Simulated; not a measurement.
Born–Oppenheimer molecular dynamics of C₂H₅B₂N (10 atoms, charge 0, multiplicity 1). It starts at the highest image of a converged band. Of that band: Neighbouring images differ by up to 2.1 eV, so the band resolves the path poorly. A vibrational analysis at the climbing image gives one clearly imaginary mode, 690i cm⁻¹: a first-order saddle point.

Level of theory: RKS PBE0-D4/def2-mTZVP.

* ensemble: NVE (velocity Verlet)
* time step: 0.5 fs
* steps asked: 200
* starting velocities drawn for: 300 K
* seed: 7540

Frames 0.5 fs apart, positions in Å, forces in eV/Å.

Velocities at 50 fs (Å/ps):

```
B -1.39 -1.93 3.79
C -1.96 -1.96 0.86
C 9.49 -5.22 -19.48
N -3.96 8.95 0.44
B -5.56 -0.68 8.83
H 6.14 -15.26 -1.09
H -7.24 -0.15 3.46
H 1.42 21.88 1.32
H 12.06 -17.54 -17.62
H 27.43 0.38 94.43
```

```xyz
10
Properties=species:S:1:pos:R:3:forces:R:3 time_fs=50 energy_less_start_eV=-0.734 T=1010
B -0.405 1.684 -1.526 0.61 0.20 0.78
C -0.360 0.573 -0.534 -0.89 0.18 -0.40
C -0.297 -0.488 0.061 0.84 -1.37 -1.89
N 0.141 -1.773 0.446 -0.56 1.05 -0.44
B 0.406 -1.002 1.612 0.47 -0.41 2.54
H 0.599 2.316 -1.455 0.07 0.39 -0.49
H -1.280 1.941 -2.274 -0.24 -0.07 -0.09
H 0.997 -2.046 -0.064 -0.56 0.15 0.21
H 1.423 -1.078 2.218 0.39 0.18 -0.18
H -0.477 -0.376 2.134 -0.13 -0.28 -0.04
10
Properties=species:S:1:pos:R:3:forces:R:3 time_fs=50.5 energy_less_start_eV=-0.773 T=1047
B -0.406 1.683 -1.524 0.56 0.24 0.69
C -0.362 0.572 -0.534 -0.90 0.32 -0.46
C -0.292 -0.491 0.051 0.75 -1.45 -1.73
N 0.139 -1.768 0.446 -0.57 1.01 -0.47
B 0.404 -1.002 1.617 0.49 -0.33 2.72
H 0.602 2.309 -1.456 0.07 0.41 -0.50
H -1.284 1.941 -2.273 -0.18 -0.08 -0.04
H 0.997 -2.034 -0.063 -0.53 0.09 0.25
H 1.430 -1.086 2.209 0.38 0.17 -0.20
H -0.464 -0.376 2.181 -0.06 -0.38 -0.25
10
Properties=species:S:1:pos:R:3:forces:R:3 time_fs=51 energy_less_start_eV=-0.807 T=1080
B -0.406 1.683 -1.522 0.50 0.30 0.59
C -0.363 0.571 -0.534 -0.90 0.44 -0.51
C -0.287 -0.494 0.041 0.64 -1.50 -1.58
N 0.137 -1.764 0.446 -0.60 0.97 -0.45
B 0.401 -1.003 1.622 0.51 -0.26 2.88
H 0.606 2.303 -1.459 0.06 0.42 -0.50
H -1.289 1.941 -2.271 -0.12 -0.08 0.01
H 0.996 -2.023 -0.062 -0.46 0.02 0.25
H 1.437 -1.095 2.199 0.35 0.17 -0.23
H -0.450 -0.377 2.228 0.01 -0.47 -0.47
10
Properties=species:S:1:pos:R:3:forces:R:3 time_fs=51.5 energy_less_start_eV=-0.836 T=1108
B -0.407 1.682 -1.519 0.45 0.36 0.47
C -0.364 0.570 -0.534 -0.90 0.55 -0.54
C -0.282 -0.497 0.030 0.53 -1.50 -1.44
N 0.135 -1.759 0.446 -0.64 0.93 -0.39
B 0.399 -1.003 1.628 0.55 -0.20 3.01
H 0.609 2.298 -1.462 0.03 0.41 -0.50
H -1.293 1.940 -2.270 -0.05 -0.09 0.07
H 0.993 -2.012 -0.060 -0.36 -0.07 0.24
H 1.446 -1.102 2.189 0.31 0.16 -0.25
H -0.437 -0.379 2.273 0.07 -0.55 -0.68
10
Properties=species:S:1:pos:R:3:forces:R:3 time_fs=52 energy_less_start_eV=-0.860 T=1132
B -0.407 1.681 -1.517 0.40 0.43 0.36
C -0.366 0.570 -0.533 -0.88 0.62 -0.55
C -0.277 -0.501 0.020 0.41 -1.45 -1.32
N 0.133 -1.754 0.446 -0.71 0.88 -0.29
B 0.396 -1.004 1.634 0.60 -0.17 3.10
H 0.613 2.294 -1.467 0.00 0.40 -0.49
H -1.298 1.939 -2.268 0.02 -0.10 0.12
H 0.990 -2.001 -0.057 -0.22 -0.16 0.21
H 1.455 -1.110 2.179 0.26 0.17 -0.27
H -0.423 -0.382 2.317 0.11 -0.62 -0.87
10
Properties=species:S:1:pos:R:3:forces:R:3 time_fs=52.5 energy_less_start_eV=-0.881 T=1152
B -0.407 1.680 -1.514 0.36 0.50 0.24
C -0.368 0.569 -0.534 -0.86 0.66 -0.54
C -0.272 -0.505 0.009 0.28 -1.34 -1.22
N 0.130 -1.748 0.446 -0.77 0.83 -0.16
B 0.394 -1.004 1.642 0.67 -0.17 3.15
H 0.616 2.290 -1.473 -0.03 0.38 -0.48
H -1.303 1.938 -2.266 0.08 -0.10 0.18
H 0.986 -1.990 -0.054 -0.06 -0.27 0.17
H 1.464 -1.117 2.167 0.20 0.17 -0.28
H -0.409 -0.387 2.359 0.14 -0.67 -1.04
10
Properties=species:S:1:pos:R:3:forces:R:3 time_fs=53 energy_less_start_eV=-0.899 T=1170
B -0.407 1.680 -1.512 0.33 0.57 0.12
C -0.370 0.569 -0.534 -0.83 0.67 -0.51
C -0.266 -0.509 -0.003 0.14 -1.18 -1.15
N 0.128 -1.743 0.446 -0.83 0.76 -0.01
B 0.392 -1.005 1.650 0.76 -0.20 3.14
H 0.620 2.288 -1.480 -0.08 0.35 -0.47
H -1.307 1.937 -2.264 0.13 -0.10 0.22
H 0.983 -1.980 -0.050 0.10 -0.37 0.13
H 1.474 -1.123 2.155 0.13 0.18 -0.29
H -0.395 -0.394 2.398 0.14 -0.69 -1.18
10
Properties=species:S:1:pos:R:3:forces:R:3 time_fs=53.5 energy_less_start_eV=-0.916 T=1186
B -0.407 1.679 -1.510 0.31 0.64 0.00
C -0.372 0.568 -0.534 -0.79 0.65 -0.47
C -0.261 -0.513 -0.015 0.00 -0.96 -1.09
N 0.125 -1.738 0.445 -0.87 0.66 0.16
B 0.390 -1.006 1.659 0.86 -0.25 3.08
H 0.623 2.287 -1.488 -0.12 0.32 -0.45
H -1.312 1.936 -2.261 0.17 -0.09 0.26
H 0.979 -1.970 -0.046 0.25 -0.46 0.10
H 1.485 -1.129 2.143 0.06 0.19 -0.29
H -0.381 -0.402 2.434 0.13 -0.70 -1.30
10
Properties=species:S:1:pos:R:3:forces:R:3 time_fs=54 energy_less_start_eV=-0.933 T=1202
B -0.407 1.679 -1.507 0.30 0.71 -0.11
C -0.374 0.568 -0.534 -0.75 0.59 -0.42
C -0.255 -0.518 -0.026 -0.15 -0.69 -1.06
N 0.122 -1.732 0.445 -0.87 0.54 0.33
B 0.388 -1.006 1.668 0.98 -0.33 2.96
H 0.626 2.286 -1.497 -0.17 0.28 -0.43
H -1.315 1.934 -2.257 0.20 -0.09 0.29
H 0.976 -1.962 -0.042 0.38 -0.55 0.08
H 1.495 -1.135 2.129 -0.01 0.20 -0.28
H -0.366 -0.412 2.468 0.09 -0.68 -1.37
10
Properties=species:S:1:pos:R:3:forces:R:3 time_fs=54.5 energy_less_start_eV=-0.950 T=1219
B -0.407 1.679 -1.504 0.29 0.77 -0.21
C -0.377 0.568 -0.535 -0.69 0.51 -0.35
C -0.250 -0.523 -0.038 -0.30 -0.37 -1.04
N 0.119 -1.726 0.445 -0.82 0.40 0.51
B 0.387 -1.007 1.678 1.11 -0.43 2.78
H 0.628 2.286 -1.508 -0.21 0.25 -0.40
H -1.319 1.932 -2.253 0.21 -0.07 0.30
H 0.974 -1.955 -0.038 0.46 -0.62 0.08
H 1.506 -1.140 2.115 -0.08 0.21 -0.26
H -0.351 -0.424 2.498 0.02 -0.64 -1.41
10
Properties=species:S:1:pos:R:3:forces:R:3 time_fs=55 energy_less_start_eV=-0.967 T=1236
B -0.407 1.679 -1.502 0.29 0.82 -0.31
C -0.379 0.568 -0.535 -0.63 0.41 -0.29
C -0.245 -0.528 -0.051 -0.45 -0.03 -1.03
N 0.116 -1.721 0.445 -0.71 0.22 0.67
B 0.385 -1.008 1.689 1.26 -0.55 2.54
H 0.630 2.286 -1.519 -0.25 0.21 -0.36
H -1.321 1.930 -2.248 0.21 -0.05 0.30
H 0.973 -1.950 -0.033 0.48 -0.66 0.11
H 1.516 -1.145 2.101 -0.14 0.23 -0.23
H -0.336 -0.437 2.524 -0.06 -0.58 -1.41
10
Properties=species:S:1:pos:R:3:forces:R:3 time_fs=55.5 energy_less_start_eV=-0.985 T=1252
B -0.407 1.679 -1.500 0.30 0.86 -0.39
C -0.382 0.568 -0.536 -0.57 0.30 -0.22
C -0.240 -0.533 -0.063 -0.60 0.33 -1.03
N 0.112 -1.715 0.446 -0.55 0.02 0.81
B 0.384 -1.009 1.700 1.41 -0.69 2.24
H 0.632 2.287 -1.531 -0.28 0.17 -0.33
H -1.324 1.928 -2.242 0.19 -0.03 0.29
H 0.973 -1.946 -0.028 0.45 -0.69 0.17
H 1.526 -1.149 2.085 -0.20 0.24 -0.18
H -0.321 -0.451 2.548 -0.16 -0.50 -1.36
```

Of the whole run (100 fs, mean temperature of the second half 1410 K): The conserved energy stayed within 0.14 meV per atom of its start (net change -0.0089 meV per atom), so the integration is sound. The kinetic energy rose, since the run started high on the potential surface and went downhill. A run of 0.1 ps of so small a system gives no equilibrium averages. The orbitals stay closed-shell, which can raise the energy where a bond breaks towards radicals; this wasn't checked here.

Run time: 4.9 min on 2 threads of Intel(R) Xeon(R) 6975P-C (Granite Rapids), with other jobs on the host, peak memory 0.23 GiB.
